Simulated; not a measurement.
Born–Oppenheimer molecular dynamics of CH7AlF2Si (12 atoms, charge 0, multiplicity 1). It starts from a rough guess of a transition structure, not a stationary point.

All numbers below come from an electronic-structure code, UKS PBE-D4/6-31G.

| Quantity | Value |
| --- | --- |
| ensemble | NVE (velocity Verlet) |
| time step | 0.5 fs |
| steps asked | 150 |
| starting velocities drawn for | 300 K |
| seed | 381828 |

Frames 5 fs apart, positions in Å.

Velocities at 10.0 fs (Å/ps):

```
Al 8.20 -9.66 8.53
Si -2.56 -1.51 -1.28
F 0.87 0.10 -6.92
F -6.00 5.31 1.53
H 96.66 -17.04 -13.43
C -9.29 15.50 -6.97
H -7.08 1.43 -1.65
H -13.23 -7.45 -26.22
H -17.49 12.94 -13.55
H 21.19 -8.16 24.51
H 0.63 6.30 -4.01
H -21.42 25.75 26.18
```

```xyz
12
Properties=species:S:1:pos:R:3 time_fs=10.0 energy_less_start_eV=-1.057 T=1115
Al -0.899 -0.806 -0.649
Si 1.094 -1.099 0.966
F -0.808 -1.289 -2.337
F -2.513 -0.505 -0.076
H 0.567 0.709 -0.158
C -0.374 1.493 -0.423
H 2.462 -0.584 0.358
H 0.797 -0.313 2.257
H 1.339 -2.533 1.479
H -1.013 1.631 0.431
H -0.956 1.453 -1.323
H 0.296 2.311 -0.693
12
Properties=species:S:1:pos:R:3 time_fs=15.0 energy_less_start_eV=-1.246 T=1262
Al -0.857 -0.858 -0.607
Si 1.080 -1.111 0.958
F -0.804 -1.286 -2.365
F -2.538 -0.479 -0.070
H 0.665 0.865 -0.353
C -0.387 1.561 -0.450
H 2.353 -0.589 0.368
H 0.728 -0.314 2.136
H 1.273 -2.487 1.411
H -0.904 1.602 0.557
H -0.994 1.416 -1.414
H 0.179 2.533 -0.532
12
Properties=species:S:1:pos:R:3 time_fs=20.0 energy_less_start_eV=-1.476 T=1434
Al -0.821 -0.913 -0.569
Si 1.059 -1.128 0.945
F -0.801 -1.277 -2.374
F -2.547 -0.459 -0.069
H 0.502 1.157 -0.681
C -0.371 1.645 -0.471
H 2.282 -0.560 0.337
H 0.639 -0.217 2.126
H 1.261 -2.582 1.392
H -0.801 1.505 0.498
H -0.978 1.417 -1.322
H -0.083 2.727 -0.429
12
Properties=species:S:1:pos:R:3 time_fs=25.0 energy_less_start_eV=-0.919 T=1011
Al -0.803 -0.968 -0.544
Si 1.033 -1.149 0.937
F -0.797 -1.264 -2.358
F -2.531 -0.447 -0.074
H 0.798 1.225 -0.925
C -0.366 1.766 -0.494
H 2.297 -0.510 0.263
H 0.603 -0.194 2.076
H 1.269 -2.610 1.380
H -0.763 1.284 0.481
H -1.162 1.520 -1.280
H -0.410 2.865 -0.440
12
Properties=species:S:1:pos:R:3 time_fs=30.0 energy_less_start_eV=-1.143 T=1187
Al -0.808 -1.018 -0.537
Si 1.013 -1.171 0.932
F -0.793 -1.248 -2.318
F -2.488 -0.445 -0.085
H 0.506 1.675 -0.900
C -0.350 1.853 -0.538
H 2.206 -0.547 0.253
H 0.625 -0.262 2.008
H 1.294 -2.535 1.376
H -0.579 1.225 0.320
H -1.223 1.639 -1.202
H -0.573 2.949 -0.411
12
Properties=species:S:1:pos:R:3 time_fs=35.0 energy_less_start_eV=-1.497 T=1456
Al -0.835 -1.062 -0.545
Si 0.996 -1.191 0.926
F -0.787 -1.231 -2.261
F -2.424 -0.453 -0.099
H 0.773 2.058 -1.163
C -0.404 1.956 -0.574
H 2.143 -0.598 0.230
H 0.633 -0.274 2.097
H 1.360 -2.576 1.438
H -0.336 1.284 0.325
H -1.201 1.661 -1.255
H -0.599 2.956 -0.206
12
Properties=species:S:1:pos:R:3 time_fs=40.0 energy_less_start_eV=-1.614 T=1540
Al -0.873 -1.101 -0.556
Si 0.980 -1.215 0.927
F -0.779 -1.217 -2.204
F -2.353 -0.465 -0.113
H 0.487 2.301 -1.176
C -0.408 2.066 -0.622
H 2.199 -0.604 0.150
H 0.663 -0.323 2.171
H 1.415 -2.599 1.492
H -0.108 1.403 0.261
H -1.185 1.661 -1.375
H -0.656 3.015 0.009
12
Properties=species:S:1:pos:R:3 time_fs=45.0 energy_less_start_eV=-1.407 T=1384
Al -0.905 -1.138 -0.558
Si 0.973 -1.239 0.934
F -0.769 -1.208 -2.174
F -2.301 -0.472 -0.119
H 0.409 2.642 -1.352
C -0.420 2.180 -0.638
H 2.157 -0.658 0.154
H 0.725 -0.429 2.137
H 1.426 -2.532 1.482
H 0.070 1.466 -0.006
H -1.124 1.741 -1.266
H -0.831 2.916 -0.027
12
Properties=species:S:1:pos:R:3 time_fs=50.0 energy_less_start_eV=-1.007 T=1078
Al -0.913 -1.182 -0.545
Si 0.969 -1.264 0.939
F -0.753 -1.204 -2.182
F -2.290 -0.464 -0.111
H 0.314 2.929 -1.425
C -0.407 2.300 -0.667
H 2.089 -0.711 0.185
H 0.753 -0.429 2.180
H 1.443 -2.597 1.466
H 0.267 1.449 -0.200
H -1.274 1.725 -1.276
H -1.098 2.988 0.018
12
Properties=species:S:1:pos:R:3 time_fs=55.0 energy_less_start_eV=-1.421 T=1395
Al -0.899 -1.231 -0.522
Si 0.965 -1.294 0.949
F -0.734 -1.205 -2.219
F -2.318 -0.439 -0.088
H -0.028 3.144 -1.326
C -0.414 2.402 -0.712
H 2.149 -0.687 0.135
H 0.753 -0.397 2.212
H 1.434 -2.705 1.427
H 0.292 1.732 -0.377
H -1.120 1.867 -1.217
H -1.000 2.870 -0.002
12
Properties=species:S:1:pos:R:3 time_fs=60.0 energy_less_start_eV=-1.031 T=1098
Al -0.879 -1.277 -0.501
Si 0.970 -1.325 0.966
F -0.714 -1.211 -2.263
F -2.361 -0.411 -0.059
H -0.144 3.534 -1.453
C -0.442 2.504 -0.755
H 2.129 -0.702 0.143
H 0.750 -0.443 2.131
H 1.370 -2.703 1.344
H 0.539 1.925 -0.387
H -1.161 1.818 -1.425
H -0.920 2.854 0.290
12
Properties=species:S:1:pos:R:3 time_fs=65.0 energy_less_start_eV=-1.144 T=1183
Al -0.869 -1.310 -0.491
Si 0.983 -1.356 0.981
F -0.695 -1.221 -2.296
F -2.396 -0.391 -0.033
H -0.365 3.475 -1.250
C -0.458 2.619 -0.798
H 2.049 -0.760 0.195
H 0.713 -0.457 2.141
H 1.332 -2.767 1.309
H 0.537 2.272 -0.609
H -1.013 1.954 -1.389
H -0.813 2.769 0.212
```

Of the whole run (75 fs, mean temperature of the second half 1249 K): The conserved energy stayed within 1.2 meV per atom of its start (net change -0.77 meV per atom), so the integration is sound. The system heated up, since it started high on the potential surface and ran downhill. A run of 0.075 ps of so small a system gives no equilibrium averages. The orbitals stay closed-shell, which can raise the energy where a bond breaks towards radicals; this wasn't checked here. Limits of this set-up: no polarisation functions.

Time of the run: 12 min on 1 thread of Arm Neoverse V2, with other jobs on the host, peak memory 0.15 GiB.
